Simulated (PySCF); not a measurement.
**Computed structure and properties of Tl(CH3)I2**

System: Tl(CH3)I2 (singlet); start: template (Cs). Method: PySCF 2.14.0, RKS BP86, Tl def2-SVP with ECP60, C def2-SVP, H def2-SVP, I def2-SVP with ECP28; non-relativistic Hamiltonian with scalar-relativistic core potentials where named; density fitting; no spin-orbit coupling.

Input of the relaxation:

```python
mol = gto.M(atom='''
Tl     0.62180     0.00000     0.52785
C      2.71960     0.00000    -0.23595
H      2.70930     0.00000    -1.32595
H      3.23670     0.89000     0.12255
H      3.23670    -0.89000     0.12255
I     -0.66720     2.23250    -0.41085
I     -0.66720    -2.23250    -0.41085''',
    basis={'Tl': 'def2-SVP', 'C': 'def2-SVP', 'H': 'def2-SVP', 'I': 'def2-SVP'},
    ecp={'Tl': 'def2-SVP', 'I': 'def2-SVP'},
    charge=0, spin=0)
mf = dft.RKS(mol, xc='B88,P86')
mf.grids.atom_grid = (50, 194)
mf = mf.density_fit()  # fitting sets: Tl def2-universal-JKFIT, C def2-universal-JKFIT, H def2-universal-JKFIT, I def2-universal-JKFIT
mf.conv_tol = 1e-08; mf.max_cycle = 55
mf.kernel(dm0)  # dm0: converged density of the start geometry
# quasi-Newton relaxation in Cartesian coordinates to a largest gradient under 0.00045 Eh/bohr, steps kept in the point group
```

Run from Python with OMP_NUM_THREADS=2; the lines above give its settings. Where DIIS fails, smearing, a level shift and second-order steps follow.
It took 67 s on 2 threads of Arm Neoverse V1, on a shared host, from the converged density of the start.

Course of the relaxation:

```json
{"step": "0", "energy above end (eV)": "0.6046", "largest force component within the symmetry (eV/Å)": "0.933"}
{"step": "1", "energy above end (eV)": "0.3160", "largest force component within the symmetry (eV/Å)": "0.634"}
{"step": "2", "energy above end (eV)": "0.1612", "largest force component within the symmetry (eV/Å)": "0.376"}
{"step": "3", "energy above end (eV)": "0.0978", "largest force component within the symmetry (eV/Å)": "0.282"}
{"step": "4", "energy above end (eV)": "0.0657", "largest force component within the symmetry (eV/Å)": "0.341"}
{"step": "5", "energy above end (eV)": "0.0216", "largest force component within the symmetry (eV/Å)": "0.377"}
{"step": "6", "energy above end (eV)": "0.0042", "largest force component within the symmetry (eV/Å)": "0.182"}
{"step": "7", "energy above end (eV)": "0.0011", "largest force component within the symmetry (eV/Å)": "0.085"}
{"step": "8", "energy above end (eV)": "0.0004", "largest force component within the symmetry (eV/Å)": "0.037"}
{"step": "9", "energy above end (eV)": "0.0002", "largest force component within the symmetry (eV/Å)": "0.029"}
{"step": "10", "energy above end (eV)": "0.0001", "largest force component within the symmetry (eV/Å)": "0.014"}
{"step": "11", "energy above end (eV)": "0.0000", "largest force component within the symmetry (eV/Å)": "0.012"}
```

Relaxed geometry (Cs):

```xyz
7

Tl    0.6312    0.0000   -0.1712
C     2.8690    0.0000   -0.2795
H     3.1209    0.0000   -1.3564
H     3.2162    0.9196    0.2237
H     3.2162   -0.9196    0.2237
I    -0.9320    2.3056   -0.1254
I    -0.9320   -2.3056   -0.1254
```

| contact | Å |
| --- | --- |
| Tl1–C2 (CH3) | 2.240 |
| Tl1–I6 (I) | 2.786 |
| Tl1–I7 (I) | 2.786 |

On the finer grid (75, 302):

The HOMO is -6.22 eV, the LUMO is -3.72 eV and the dipole about the centre of mass is 3.87 D. The set of Mulliken populations of Tl1 outside the core potential is s 3.43, p 7.12, d 10.12 and the D3(BJ) dispersion energy (not in the energies) is -0.395 eV.

```json
{"atom": "Tl1", "Mulliken (e)": "0.34", "Löwdin (e)": "0.02", "spin (e)": "0.00"}
{"atom": "C2", "Mulliken (e)": "-0.26", "Löwdin (e)": "-0.17", "spin (e)": "0.00"}
{"atom": "H3", "Mulliken (e)": "0.10", "Löwdin (e)": "0.06", "spin (e)": "0.00"}
{"atom": "H4", "Mulliken (e)": "0.10", "Löwdin (e)": "0.06", "spin (e)": "0.00"}
{"atom": "H5", "Mulliken (e)": "0.10", "Löwdin (e)": "0.06", "spin (e)": "0.00"}
{"atom": "I6", "Mulliken (e)": "-0.19", "Löwdin (e)": "-0.01", "spin (e)": "0.00"}
{"atom": "I7", "Mulliken (e)": "-0.19", "Löwdin (e)": "-0.01", "spin (e)": "0.00"}
```

On the grid (50, 194), as all that follows. Harmonic modes: a minimum within the noise of the softest modes; lowest 41 cm⁻¹ (negative: unstable), highest 3146 cm⁻¹, zero-point energy 0.964 eV.

Taking off one CH3 (charge -1, singlet; the rest: singlet) in vacuum, both parts rigid, costs 11.57 eV; the small basis without counterpoise inflates it. Most of it is the attraction of opposite charges; other ways to part are cheaper, and one spin state was tried for the rest.

Rigid scan of CH3 along the line from its metal:

```json
{"distance to C2 (Å)": "1.94", "energy (eV)": "0.668"}
{"distance to C2 (Å)": "2.04", "energy (eV)": "0.254"}
{"distance to C2 (Å)": "2.14", "energy (eV)": "0.055"}
{"distance to C2 (Å)": "2.24", "energy (eV)": "0.000"}
{"distance to C2 (Å)": "2.34", "energy (eV)": "0.040"}
{"distance to C2 (Å)": "2.44", "energy (eV)": "0.140"}
{"distance to C2 (Å)": "2.64", "energy (eV)": "0.438"}
{"distance to C2 (Å)": "2.94", "energy (eV)": "0.949"}
{"distance to C2 (Å)": "3.34", "energy (eV)": "1.548"}
{"distance to C2 (Å)": "3.84", "energy (eV)": "2.074"}
```

Taking off one I (charge -1, singlet; the rest: singlet) in vacuum, both parts rigid, costs 7.01 eV; the small basis without counterpoise inflates it. Most of it is the attraction of opposite charges; other ways to part are cheaper, and one spin state was tried for the rest.

Rigid scan of I along the line from its metal:

distance to I6 (Å), energy (eV) and a bar:
```
     2.49      0.491 ########
     2.59      0.189 ###
     2.69      0.041 #
     2.79      0.000 
     2.89      0.033 #
     2.99      0.116 ##
     3.19      0.366 ######
     3.49      0.807 #############
     3.89      1.338 ######################
     4.39      1.815 ##############################
```

One start shape was tried, so this needn't be the lowest isomer.
